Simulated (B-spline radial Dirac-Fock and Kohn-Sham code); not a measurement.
X-ray scattering factor of Db³⁴⁺

System: Db³⁴⁺, [Xe] 4f14 5d3 (predicted ground configuration).

Level of theory: Dirac-Fock densities; a B-spline atomic structure program. f₀ is the Fourier transform of the spherical electron density, S the Waller-Hartree incoherent function, and s = sin θ/λ. The electron scattering factor follows from the Mott-Bethe formula f_e = 0.023934 Å⁻¹·(Z − f₀)/s².

| s (Å⁻¹) | f₀ | S | f_e (Å) |
| --- | --- | --- | --- |
| 0 | 71.000 | 0.000 | – |
| 0.07 | 70.754 | 0.204 | 167.272 |
| 0.08 | 70.680 | 0.266 | 128.348 |
| 0.1 | 70.500 | 0.414 | 82.571 |
| 0.12 | 70.283 | 0.593 | 57.703 |
| 0.15 | 69.886 | 0.917 | 37.352 |
| 0.18 | 69.406 | 1.303 | 26.294 |
| 0.22 | 68.644 | 1.907 | 17.978 |
| 0.27 | 67.509 | 2.787 | 12.309 |
| 0.33 | 65.906 | 3.989 | 8.592 |
| 0.4 | 63.758 | 5.533 | 6.169 |
| 0.49 | 60.664 | 7.644 | 4.420 |
| 0.59 | 56.960 | 10.042 | 3.303 |
| 0.72 | 52.025 | 13.115 | 2.446 |
| 0.88 | 46.200 | 16.746 | 1.817 |
| 1.07 | 40.079 | 20.775 | 1.357 |
| 1.3 | 34.005 | 25.103 | 1.005 |
| 1.59 | 28.072 | 29.631 | 0.728 |
| 1.93 | 22.837 | 34.048 | 0.528 |
| 2.36 | 18.195 | 38.942 | 0.373 |
| 2.87 | 14.875 | 44.061 | 0.262 |
| 3.5 | 12.505 | 49.272 | 0.181 |
| 4.26 | 10.297 | 53.793 | 0.125 |

f₀ starts at the number of electrons, 71, and has fallen to half at s ≈ 1.24 Å⁻¹. The sum of ⟨r²⟩ over the electrons is 6.824 bohr². For an ion f_e diverges as s goes to zero, because of the net charge.

Values without a named source are computed, but for edge energies of neutral atoms, which are taken from tables.
